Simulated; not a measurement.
Values are calculated unless marked as measured or tabulated.
Ac2+, 87 electrons, occupied as [Rn] 6d1 (not the ground configuration). Code: a radial shooting solver on a logarithmic mesh with Libxc functionals. Model: non-relativistic Kohn-Sham, PBE, spin-polarised, spherical densities, point nucleus; open shells are filled with parallel spins first (spin-orbit coupling, left out, can overturn this in heavy ions); relativity is left out, which matters for an element this heavy.

Radial electron density D(r) = 4 pi r^2 rho(r):

```
   r/bohr * D(r) (the largest magnitude, 163, reaches the edge; | marks zero)
0.0006555 |*
0.0008955 |*
 0.001214 |  *
 0.001658 |   *
 0.002247 |      *
  0.00307 |           *
 0.004161 |                 *
 0.005684 |                        *
 0.007703 |                                *
  0.01052 |                                     *
  0.01426 |                                      *
  0.01933 |                                   *
  0.02641 |                                    *
  0.03579 |                                             *
  0.04889 |                                                      *
  0.06627 |                                                   *
  0.09053 |                                              *
   0.1227 |                                                    *
   0.1676 |                                             *
   0.2272 |                                 *
   0.3103 |                                      *
   0.4206 |                           *
   0.5746 |            *
   0.7787 |          *
    1.064 |     *
    1.442 |  *
     1.97 | *
     2.67 |*
    3.647 *
    4.943 *
    6.753 *
```

D(r) has 4 maxima, at r = 0.0128, 0.0525, 0.132, 0.318 bohr, and minima at 0.0218, 0.0877, 0.233 bohr, inside which lie 1.92, 11.47, 30.79 electrons.

Run time: the calculation behind this took 0.35 s (wall time) on one thread (processor not recorded).
